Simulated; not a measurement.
Results of a calculation; reference values are marked as such.
Exchange energies: the exact (Fock) value of the Kohn-Sham orbitals and density-functional approximations, as 100 (|E| - |E exact|)/|E exact|, negative where the magnitude is too small. Species: Rb+ [Kr]; N [He] 2s2 2p3. Code: a radial shooting solver on a logarithmic mesh with Libxc functionals. Model: non-relativistic Kohn-Sham, LDA (Slater exchange, Perdew-Wang correlation), spin-polarised, spherical densities, point nucleus. Every spin shell is full or empty, so the densities are truly spherical. Functionals are evaluated on that one density, not self-consistently.

| functional | Rb+ | N |
|---|---|---|
| exact (hartree) | -97.6457 | -6.54345 |
| LDA | -5.47 | -10.49 |
| PBE | -0.42 | -0.60 |
| PBEsol | -2.50 | -4.33 |
| RPBE | -0.17 | +0.49 |
| OPTX | +0.91 | +0.07 |
| WC | -0.95 | -2.21 |
| AM05 | -5.03 | -8.59 |
| SOGGA | -2.52 | -4.42 |
| G96 | +0.34 | +0.07 |
| EV93 | -0.06 | +3.21 |
| APBE | +0.41 | +0.79 |
| SCAN | +0.26 | +0.17 |
| r2SCAN | -0.02 | +0.05 |
| MS2 | -0.44 | +0.51 |
| TASK | -2.39 | -2.50 |

Of two timed runs behind this, the shorter took 0.11 s of wall time and the longer 0.15 s, on one thread (processor not recorded).
